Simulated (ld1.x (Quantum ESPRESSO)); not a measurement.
# Pseudopotential generation for Pa (Z = 91): ultrasoft, PBE, scalar-relativistic.

ld1.x (Quantum ESPRESSO) 7.5 was run on this input:

```
&input
   title='Pa', zed=91., rel=1, dft='PBE', iswitch=3,
   config='[Rn] 5f2 6d1 7s2 7p0',
   nld=4, rlderiv=3.90, eminld=-5.0, emaxld=5.0, deld=0.02
 /
 &inputp
   pseudotype=3, tm=.true., lloc=-2, rcloc=3.00,
   nlcc=.true., rcore=0.80,
   which_augfun='PSQ', rmatch_augfun=0.80,
   file_pseudopw='Pa.UPF', file_wfcaegen='ae.wfc', file_wfcncgen='nc.wfc', file_beta='beta', file_chi='chi', file_wfcusgen='us.wfc'
 /
8
6S  1  0   2.00   0.00  2.35  2.65  0.0
7S  2  0   2.00   0.00  2.35  2.65  0.0
6P  2  1   6.00   0.00  2.40  2.55  0.0
7P  3  1   0.00   0.00  2.40  2.55  0.0
6D  3  2   1.00   0.00  3.05  3.60  0.0
6D  3  2   0.00   2.85  3.05  3.60  0.0
5F  4  3   2.00   0.00  1.10  1.40  0.0
5F  4  3   0.00   0.35  1.10  1.40  0.0
 &test
   configts(1)='5f2 6s2 6p6 6d1 7s2 7p0'
 /
```

Command:

```bash
ld1.x < Pa.in > Pa.out
```

Output (shortened: banner, matrices, multipoles, cross overlaps and the repeated all-electron block are left out):

```
[... start of the log left out ...]
     s(7P/7P) =  1.000000  <r> =   6.1627  <r2> =   43.6164  r(max) =   5.0236

     ------------------------ End of All-electron run ------------------------

     --------------------- Generating US pseudopotential ---------------------

      Generating local potential from pseudized AE potential:
      Matching radius rcloc =   3.0000
      Enforcing V''(0)=0 (lloc=-2)

      Local pseudo, rcloc= 2.972 Estimated cut-off energy=     3.77 Ry

      Computing core charge for nlcc:

       r > 0.81 : true rho core
       r < 0.81 : rho core = a sin(br)/r    a=  53.67  b=   2.92

      Integrated core pseudo-charge :  24.36
      Wfc-us  6S rcutus= 2.623  Estimated cut-off energy=     8.31 Ry
      Wfc-us  7S rcutus= 2.623  Estimated cut-off energy=    16.80 Ry
      Wfc-us  6P rcutus= 2.558  Estimated cut-off energy=    12.82 Ry
      Wfc-us  7P rcutus= 2.558  Estimated cut-off energy=    22.16 Ry
      Wfc-us  6D rcutus= 3.630  Estimated cut-off energy=     8.73 Ry
      Wfc-us  6D rcutus= 3.630  Estimated cut-off energy=     9.88 Ry
      Wfc-us  5F rcutus= 1.404  Estimated cut-off energy=    78.58 Ry
      Wfc-us  5F rcutus= 1.404  Estimated cut-off energy=    80.13 Ry

     Q pseudized with Bessel functions
     Expected ecutrho=     793.6583 due to l1=  3   l2=  3

 %%%%%%%%%%%%%%%%%%%%%%%%%%%%%%%%%%%%%%%%%%%%%%%%%%%%%%%%%%%%%%%%%%%%%%%%%%%%%%
     Error in routine chargeps (1):
     negative rho
 %%%%%%%%%%%%%%%%%%%%%%%%%%%%%%%%%%%%%%%%%%%%%%%%%%%%%%%%%%%%%%%%%%%%%%%%%%%%%%

     stopping ...
```

The run stopped because the spherical valence density built from the smooth waves and the augmentation charge turned negative at some radius.

The run took about 0.24 s on one core of a shared server CPU.
